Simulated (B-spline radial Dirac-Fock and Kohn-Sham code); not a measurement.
**Two-hole binding energies of Mt⁷⁺**

System: meitnerium as Mt⁷⁺, configuration 1s2 2s2 2p6 3s2 3p6 3d10 4s2 4p6 4d10 4f14 5s2 5p6 5d10 5f14 6s2 6p6 6d2 (predicted ground configuration).

Model: ΔSCF Dirac-Fock with Breit, self-energy and vacuum polarisation, finite nucleus, configuration average. Program: a radial atomic solver. U is the two-hole binding energy less the two single-hole energies, the effective repulsion of the holes after relaxation. Each two-hole energy is an average over J within one jj subconfiguration.

```
          holes  E(a) (eV)  E(b) (eV)  E(ab) (eV)  U (eV)
   1s⁻¹ 3d3/2⁻¹   177408.8     6218.2           ?       ?
   1s⁻¹ 3d5/2⁻¹   177408.8     5829.3    183410.2   172.1
   2s⁻¹ 3p1/2⁻¹    35878.6     9194.5     45283.0   209.9
   2p1/2⁻¹ 3s⁻¹    34812.1     9692.7     44697.4   192.6
   2s⁻¹ 3p3/2⁻¹    35878.6     6975.2     43016.0   162.2
   2s⁻¹ 3d3/2⁻¹    35878.6     6218.2     42281.6   184.7
2p3/2⁻¹ 3p1/2⁻¹    25637.4     9194.5     35028.7   196.8
        3p1/2⁻²     9194.5     9194.5     18540.8   151.7
3p1/2⁻¹ 3p3/2⁻¹     9194.5     6975.2     16291.0   121.3
        3d3/2⁻²     6218.2     6218.2     12573.4   137.0
3d3/2⁻¹ 3d5/2⁻¹     6218.2     5829.3     12181.4   134.0
        3d5/2⁻²     5829.3     5829.3     11787.5   129.0
        4d5/2⁻²     1490.3     1490.3      3030.6    50.0
        4f7/2⁻²      975.4      975.4      2004.7    53.8
```

Problem. Give the missing two-hole energy and U.

Solution. E(ab) = 183816.5 eV and U = 189.4 eV.

Run: 140 s of CPU time on 1 thread of AMD EPYC 7571 (shared host), peak memory 0.63 GiB.

Values without a named source are computed, but for edge energies of neutral atoms, which are taken from tables.
